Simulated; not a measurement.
Consider the formal exchange of groups at a C–In bond: `C#[C][In]([F])[Cl]` + `C=CCN` → `C#CC(N)C=C` + `[F][InH][Cl]`.

Program: an electronic-structure code. Geometries: PBE0-D4/def2-TZVP. ΔE: electronic, gas phase. CBS: MP2 limit from def2 TZ/QZ plus the TZ coupled-cluster correction, frozen cores. DFT in def2-TZVPP. B3LYP here is the variant with VWN-RPA as its local correlation; programs differ in this. def2 core potentials past Kr. For In outer-core shells are correlated without core-valence functions, which leaves a few kJ/mol of doubt a bond. One conformer a species, not always the lowest.

`C#[C][In]([F])[Cl]`:

Cartesian coordinates in Å:
```
C 0.525 -0.883 1.771
C 0.202 -0.348 0.740
In -0.335 0.546 -1.022
F -1.586 2.019 -1.039
Cl 0.383 0.019 -3.135
H 0.810 -1.353 2.686
```

`C=CCN`:

Z-matrix (Å, degrees):
```
C
C 1 1.493
N 1 1.460 2 110.9
H 1 1.104 2 108.2 3 -124.6
H 1 1.094 2 109.2 3 119.5
C 2 1.324 1 125.0 3 -124.3
H 2 1.090 1 115.8 3 56.6
H 3 1.013 1 110.2 2 -176.0
H 3 1.013 1 110.1 2 -58.7
H 6 1.084 2 121.7 1 -178.7
H 6 1.086 2 121.3 1 1.3
```

`C#CC(N)C=C`:

```xyz
13

C    -1.397   -1.535   -1.703
C    -0.704   -1.028   -0.865
C     0.129   -0.411    0.165
N     1.507   -0.875    0.022
C     0.103    1.087    0.033
C    -0.337    1.899    0.981
H    -2.010   -1.982   -2.449
H    -0.320   -0.669    1.138
H     2.053   -0.560    0.814
H     1.538   -1.887   -0.003
H     0.498    1.471   -0.904
H    -0.330    2.975    0.855
H    -0.729    1.514    1.917
```

`[F][InH][Cl]`:

```xyz
4

F    -0.936   -0.309    1.597
In   -0.117   -0.069   -0.145
Cl    1.937    0.943    0.113
H    -0.884   -0.565   -1.565
```

```tsv
level	ΔE (kJ/mol)	difference from CCSD(T)/CBS
PBE-D4	18.1	-16.1
r2SCAN-D4	23.0	-11.2
PBE0-D4	21.2	-13.0
B3LYP-D4	22.9	-11.3
ωB97X-V	27.0	-7.2
ωB97M-V	26.9	-7.3
B2PLYP	31.6	-2.6
PBE	21.0	-13.2
r2SCAN	24.0	-10.2
PBE0	23.7	-10.5
B3LYP	27.1	-7.1
HF/def2-TZVPP	38.2	4.0
MP2/def2-TZVPP	35.7	1.5
SCS-MP2/def2-TZVPP	37.6	3.4
CCSD/def2-TZVPP	36.9	2.7
CCSD(T)/def2-TZVPP	36.8	2.6
HF/def2-QZVPP	38.3	4.1
MP2/def2-QZVPP	34.2	0.0
SCS-MP2/def2-QZVPP	36.3	2.1
HF/CBS(def2)	38.3	4.1
MP2/CBS(def2)	33.1	-1.1
CCSD/CBS(def2)	34.3	0.1
CCSD(T)/CBS	34.2	0
```

Largest T1 diagnostic among the species: 0.015.

The D4 term adds −4.3 kJ/mol with B3LYP and −2.5 kJ/mol with PBE0; it sums over pairs of atoms, weighted by their polarisabilities, and B3LYP, whose exchange is more repulsive, gets the larger term.

CCSD(T)/CBS has its own doubt, a few kJ/mol and more with outer-core shells, so smaller differences from it don't rank the levels.

Wall times of runs on species here (4 to 13 atoms): PBE-D4/def2-TZVPP single point (4 runs), 0.9 to 3 s each; B3LYP-D4/def2-TZVPP single point (4 runs), 1.3 to 5.5 s each; wB97X-V/def2-TZVPP single point (4 runs), 2.3 to 8.5 s each; wB97M-V/def2-TZVPP single point (4 runs), 3.3 to 12 s each; PBE0-D4/def2-TZVP relaxation (4 runs), 4.7 to 41 s each; PBE0-D4/def2-TZVP vibrational analysis (3 runs), 14 to 89 s each. They ran on 2 to 4 threads of Arm Neoverse V1 (where recorded). Some hosts were shared, and the program was a development build.
